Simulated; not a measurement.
`N=[C]([AlH2])[SiH3]` + `NC#C[SiH3]` → `[AlH2][NH]C#C[SiH3]` + `N=C[SiH3]` at 400 K and 1 bar (ligand exchange at the Al–C bond).

Isolated molecules relaxed with PBE0-D4/def2-TZVP; ΔE leaves out vibrations. CBS: MP2 limit from def2 TZ/QZ plus the TZ coupled-cluster correction, frozen cores. One conformer a species, not always the lowest.

```json
{"species": "`N=[C]([AlH2])[SiH3]`", "CCSD(T)/CBS energy (Eh)": "-627.39428", "H − E (kJ/mol)": "187.4", "S (J/(mol·K))": "381.3"}
{"species": "`NC#C[SiH3]`", "CCSD(T)/CBS energy (Eh)": "-422.82576", "H − E (kJ/mol)": "189.4", "S (J/(mol·K))": "362.5"}
{"species": "`[AlH2][NH]C#C[SiH3]`", "CCSD(T)/CBS energy (Eh)": "-665.46726", "H − E (kJ/mol)": "208.1", "S (J/(mol·K))": "417.7"}
{"species": "`N=C[SiH3]`", "CCSD(T)/CBS energy (Eh)": "-384.79808", "H − E (kJ/mol)": "168.5", "S (J/(mol·K))": "311.1"}
```

H − E and S are ideal-gas, rigid-rotor, harmonic terms from PBE0-D4/def2-TZVP, for one conformer and one mirror image of each species. 1 Eh = 2625.50 kJ/mol, R = 8.31446 J/(mol·K).

**Question.** By hand: ΔE, ΔH, ΔS and ΔG.

**Answer.** ΔE = (-665.46726) + (-384.79808) − (-627.39428) − (-422.82576) = -0.04530 Eh = -118.9 kJ/mol. Δ(H − E) = 208.1 + 168.5 − 187.4 − 189.4 = -0.2, so ΔH = -119.1 kJ/mol. ΔS = 417.7 + 311.1 − 381.3 − 362.5 = -15.0 J/(mol·K). ΔG = -119.1 − 400 × (-15.0)/1000 = -113.1 kJ/mol.

**Question.** By hand: the equilibrium constant, and the temperature at which ΔG would vanish if ΔH and ΔS stayed fixed.

**Answer.** log₁₀ K = −ΔG/(RT ln 10) = 14.8. ΔG = 0 at ΔH/ΔS = 7940 K, far beyond where these terms or the molecules hold.

ΔH outweighs TΔS. A doubt of 5 kJ/mol in ΔE shifts log₁₀ K by 0.7 here. Other conformers and mirror images would add mixing entropy, several J/(mol·K) or more a flexible species. Modes under 60 cm⁻¹, often nearly free rotors, make the harmonic entropy too high. These are equilibria of isolated gas molecules and say nothing of rates. Largest T1 diagnostic: 0.014 (customary marks: 0.02 for closed shells, 0.045 for open ones).

Wall times of runs on species here (8 to 11 atoms): PBE0-D4/def2-TZVP relaxation (4 runs), 18 to 73 s each; PBE0-D4/def2-TZVP vibrational analysis (4 runs), 52 s to 2.5 min each. They ran on 2 to 4 threads of Arm Neoverse V1 or Arm Neoverse V2. The hosts were shared, so the times are rough. The program was a development build.
